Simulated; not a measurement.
Program: an electronic-structure code.

Input file:

```yaml
crystal:
  lattice:
    - [7.506661, 0.0, 0.0]
    - [0.0, 7.506661, 0.0]
    - [0.0, 0.0, 7.506661]
  atoms:
    - { symbol: O, position: [0.773685, 0.69671353, 0.19773043] }
    - { symbol: C, position: [0.67173481, 0.57556808, 0.23427977] }
    - { symbol: S, position: [0.54926017, 0.42316864, 0.30632828] }
    - { symbol: O, position: [-0.06154333, 0.95330828, 0.6156703] }
    - { symbol: C, position: [0.04010014, 0.84148045, 0.60239484] }
    - { symbol: S, position: [0.18288597, 0.70158617, 0.66212789] }
    - { symbol: O, position: [0.11998354, 0.23329338, 0.67423333] }
    - { symbol: C, position: [0.19211322, 0.29394564, 0.80879093] }
    - { symbol: S, position: [0.28830306, 0.42836804, 0.92686649] }
    - { symbol: O, position: [0.79550385, 0.5902836, 0.66553589] }
    - { symbol: C, position: [0.88362387, 0.51905543, 0.56824045] }
    - { symbol: O, position: [0.71455734, 0.20314904, 0.73429453] }
    - { symbol: C, position: [0.60002367, 0.11555552, 0.71754027] }
    - { symbol: O, position: [0.24005981, 0.18596438, 0.31970901] }
    - { symbol: C, position: [0.26658982, 0.12170755, 0.1841036] }
basis:
  ecutwfc: 420.0
kpoints:
  mp_grid: { grid: [1, 1, 1] }
hamiltonian:
  xc: lda
scf:
  occupations: { method: fermi_dirac, width: 0.02 }
  lower_state_search: "off"
  max_iter: 5
md:
  timestep: 1
  n_steps: 25
  ensemble: npt_langevin
  temperature: 1500.0
  initial_velocities: maxwell_boltzmann
  seed: 445825
  friction: 0.05
  pressure: 20.0
  fix_cell: [shape]
```

Command:

```bash
$ dft run input.yaml --threads 1 --pin off --max-ram 3072MiB --backend cpu --events-out ev --progress --plain --runs-dir out
```

Q: What does the program answer?

A: No converged result was reached.

```
[...]
Error: did not converge after 5 iterations: dr2 = 5.05e-4 (threshold 1.50e-8), under the density mixer `msr1`, which `scf.mixing.algorithm: auto` chose by the deck's other keys (type `scf.mixing.algorithm: msr1` to keep it); raise `scf.max_iter`, which need not help a stalled SCF, or adjust the mixing (`scf.mixing`) or, under a smearing, its width (`scf.occupations.width`, in either direction: another width is another result); the deck sets no `scf.convergence.dr2_threshold`, so that threshold …
```

Time and hardware: the LDA dynamics run behind this (15 atoms in its input) lasted 3 s of wall time on one thread of AMD EPYC 7571, with a peak memory of 0.42 GiB. The host was shared, and the program was a development build.
